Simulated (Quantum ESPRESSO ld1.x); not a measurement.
All-electron atom: Md IV in [Rn] 5f12 (the NIST ground configuration).

Calculated with ld1.x of Quantum ESPRESSO 7.5: scalar-relativistic Kohn-Sham, BLYP, spin-unpolarised, spherical densities, point nucleus.

Energy parts (hartree):
| part | energy |
|---|---|
| total | -35653.702 |
| kinetic | 44095.723 |
| electron-nucleus | -92159.696 |
| Hartree | 12972.157 |
| exchange-correlation | -561.886 |

Orbitals (lengths in bohr, moments of r in powers of bohr):
[
 {"orbital": "1s", "occ.": "2", "eigenvalue (hartree)": "-5392.43", "<1/r>": "148.2", "<r>": "0.01176"},
 {"orbital": "2s", "occ.": "2", "eigenvalue (hartree)": "-1047.15", "<1/r>": "34.91", "<r>": "0.04938"},
 {"orbital": "2p", "occ.": "6", "eigenvalue (hartree)": "-835.255", "<1/r>": "27.27", "<r>": "0.04751"},
 {"orbital": "3s", "occ.": "2", "eigenvalue (hartree)": "-272.755", "<1/r>": "12.70", "<r>": "0.1278"},
 {"orbital": "3p", "occ.": "6", "eigenvalue (hartree)": "-215.256", "<1/r>": "10.60", "<r>": "0.1346"},
 {"orbital": "3d", "occ.": "10", "eigenvalue (hartree)": "-173.001", "<1/r>": "9.712", "<r>": "0.1231"},
 {"orbital": "4s", "occ.": "2", "eigenvalue (hartree)": "-73.8832", "<1/r>": "5.563", "<r>": "0.2743"},
 {"orbital": "4p", "occ.": "6", "eigenvalue (hartree)": "-55.2123", "<1/r>": "4.739", "<r>": "0.3003"},
 {"orbital": "4d", "occ.": "10", "eigenvalue (hartree)": "-39.1122", "<1/r>": "4.272", "<r>": "0.3102"},
 {"orbital": "4f", "occ.": "14", "eigenvalue (hartree)": "-22.9332", "<1/r>": "3.933", "<r>": "0.2995"},
 {"orbital": "5s", "occ.": "2", "eigenvalue (hartree)": "-17.8936", "<1/r>": "2.581", "<r>": "0.5549"},
 {"orbital": "5p", "occ.": "6", "eigenvalue (hartree)": "-11.8899", "<1/r>": "2.179", "<r>": "0.6316"},
 {"orbital": "5d", "occ.": "10", "eigenvalue (hartree)": "-6.34480", "<1/r>": "1.833", "<r>": "0.7280"},
 {"orbital": "6s", "occ.": "2", "eigenvalue (hartree)": "-3.37391", "<1/r>": "1.098", "<r>": "1.213"},
 {"orbital": "6p", "occ.": "6", "eigenvalue (hartree)": "-1.97325", "<1/r>": "0.8439", "<r>": "1.530"},
 {"orbital": "5f", "occ.": "12", "eigenvalue (hartree)": "-1.30698", "<1/r>": "1.284", "<r>": "1.034"}
]

The highest occupied level is 5f at -35.565 eV. The density falls to 0.001 e/bohr^3 at r = 3.29 bohr.

Cost: the run behind this took 0.78 s of wall time on one thread of Intel Xeon at 2.6 GHz. The host was shared with other jobs, which can slow a run.
